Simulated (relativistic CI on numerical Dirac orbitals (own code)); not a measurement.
Mt³⁶⁺: sensitivity of the levels to the model

Base calculation: Dirac-Coulomb-Breit CI, separate exchange-only KLI orbitals for each configuration, model QED (radiative potential, 1s self-energy scaled to tabulated hydrogen-like ionisation energies), unscaled Slater integrals.

Configuration list (outside the closed core [Kr] 4d10 4f14): 5s2 5p6 5d5, 5s2 5p6 5d4 5f, 5s2 5p5 5d6, 5s2 5p6 5d4 5g, 5s2 5p6 5d4 6s, 5s2 5p5 5d5 5f, 5s 5p6 5d6, 5s2 5p6 5d3 5f 6s, 5s2 5p6 5d4 6p, 5s2 5p5 5d5 5g, 5s 5p6 5d5 5f, 5s2 5p6 5d3 6s 6p, 5s2 5p6 5d4 6d, 5s2 5p6 5d4 7s, 5s2 5p6 5d3 6s2, 5s2 5p6 5d2 5f 6s2, 5s2 5p6 5d2 5g 6s2, 5s2 5p5 5d3 5f 6s2, 5p6 5d7, 5p5 5d8, 5p5 5d7 5f. Double excitations out of closed p, d and f shells are left out; levels of such configurations are missing from the list, as are those of other unlisted configurations, and high levels can miss mixing partners. These lack a partner that the ground configuration has and come out too high: 5s2 5p5 5d5 5g.

Variants: (1) P86 correlation estimate; (2) configuration mixing switched off; (3) Breit term removed. Shifts of the energy above 5s2 5p6 5d5 2D_5/2, in cm⁻¹, for the lowest level and the first level of each name with at least 55 % of one term (blank where a level changes its place among those of its configuration and J or its character, or is not in the variant):

```
               Level     Base  Δ(1)    Δ(2)    Δ(3)
  5s2 5p6 5d5 2D_5/2        0     0       0       0
  5s2 5p6 5d5 2D_3/2   350161    +5   -1974   +4025
  5s2 5p6 5d5 4G_9/2   515220    +7   +3835   +8443
 5s2 5p6 5d5 2I_13/2   525856    +8   +5768   +9062
  5s2 5p6 5d5 4D_1/2   526565    +8   +2038   +7891
  5s2 5p6 5d5 2G_7/2   555617   +12   +4022   +8470
  5s2 5p6 5d5 4F_5/2   562439    +5    -552   +7976
  5s2 5p6 5d5 2P_3/2   638827   +20   +3148   +7985
5s2 5p5 5d6 4H°_13/2  1772301  +979  -12897  +11812
```

At this charge energies of transitions that change n are usually good to better than 1 %, and those within a shell (Δn = 0) to a few per cent. Terms inside the open d or f shell come out 10 to 20 % too wide with unscaled integrals.

Ionisation energy from the two ground configurations alone: base 1234.09 eV; P86 correlation estimate 1236.12 eV; Breit term removed 1234.72 eV. The NIST ASD value (theoretical) is 1234 eV.

LS names give the leading component of a level, which can be under half, so a name can repeat, a term be missing and a line seem to break the LS rules.

Cost: 4 timed runs behind this took 24 to 26 s of wall time each, on one thread of Intel Xeon Platinum 8259CL (Skylake/Cascade Lake). The hosts were shared with other jobs, which can slow a run.
